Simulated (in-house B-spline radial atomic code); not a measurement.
**Ionising No19+ with different functionals**

Computed with an all-electron radial atomic-structure program (B-spline basis): scalar-relativistic (spin-free X2C) Hamiltonian, Fermi nucleus of rms radius 5.89892 fm, spin-polarised at highest spin, spherical fractional occupations for the functionals. The ionisation energy is the difference of two self-consistent energies, [Xe] 4f14 5d10 5f3 6s2 → [Xe] 4f14 5d10 5f2 6s2, without Breit or QED terms; ε is the level of the shell that loses the electron (its least bound occupied spin orbital). There is no spin-orbit coupling in this Hamiltonian.

Hybrids are left out here: with spherical fractional occupations of an open shell their exact exchange keeps a self-interaction that integer-occupation calculations don't have.

| method | rung | ΔSCF (eV) | -ε(5f) (eV) |
| --- | --- | --- | --- |
| OLYP | GGA | ? | ? |
| AM05 | GGA | 402.74 | 388.54 |
| PW91 | GGA | 402.77 | 388.58 |
| SCAN | meta-GGA | ? | ? |

What does OLYP give?

ΔSCF 403.99 eV, and -ε(5f) = 389.80 eV.

What does SCAN give?

ΔSCF 402.22 eV, and -ε(5f) = 388.16 eV.

How do they compare with the NIST value?

NIST lists 422 eV ± 21 (tabulated theory, ground level to ground level). Errors run from -19.78 to -18.01 eV; all lie within about twice that uncertainty, so the table can't rank the methods.

Cost: 4 timed runs behind this needed 0.32 to 0.53 s of wall time each, on one thread (processor not recorded).
